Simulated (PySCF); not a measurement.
The numbers below are computed, except where a source is named.
# Ge4H9

The system: Ge4H9, a small molecule (built as: Ge site whose three back bonds go to GeH3, GeH3, GeH3); neutral, doublet. The structure, one conformer, was relaxed in the gas phase by PBE0-D3(BJ)/def2-SVP. No frequency run checks that it is a minimum.

SMILES: [GeH3][Ge]([GeH3])[GeH3]

Coordinates in Å:
```
Ge1    -0.258   -0.220   -0.591
Ge2     1.079    1.722   -1.161
Ge3    -2.184    0.308    0.796
Ge4     1.058   -2.077    0.248
H5      0.208    2.764   -1.888
H6      1.669    2.377    0.106
H7      2.239    1.307   -2.085
H8     -2.298   -0.703    1.954
H9     -2.060    1.729    1.380
H10    -3.477    0.240   -0.039
H11     1.898   -1.660    1.475
H12     0.122   -3.228    0.662
H13     2.016   -2.577   -0.849
```

EPR values by unrestricted B3LYP, def2-TZVP-core on Ge, pcH-1 on H (-core: s and p functions uncontracted, three tight s functions added).

Q: Predict g and the largest hyperfine couplings. Where does the spin sit?

A: g = 2.0026, 2.0335, 2.0367. The spin sits on Ge1 (89 %, bonded to 3 Ge) by Mulliken populations.
| atom | isotope | isotropic (MHz) | dipolar, principal values (MHz) |
| --- | --- | --- | --- |
| Ge1 | 73Ge | -117.8 | -65.6, 32.8, 32.8 |
| H11 | 1H | 77.3 | -1.7, -0.6, 2.3 |
| H6 | 1H | 75.5 | -1.7, -0.7, 2.4 |
| H9 | 1H | 38.8 | -1.6, -0.8, 2.4 |
| H8 | 1H | 19.1 | -1.6, -1.0, 2.5 |
| H10 | 1H | 14.8 | -1.9, -1.4, 3.3 |

Q: How do the isotropic couplings move with BHandHLYP?

A: Ge1 -117.8 to -134.5 MHz, H11 77.3 to 73.9 MHz, H6 75.5 to 72.3 MHz, H9 38.8 to 37.1 MHz.

Hyperfine couplings lack scalar relativity, which matters from Cu on.

The 2 runs behind this took 41 min in all, one thread each of AMD EPYC 7R43 64-Core on a shared host, launched as `OMP_NUM_THREADS=1 python cluster_run.py task.json out`.
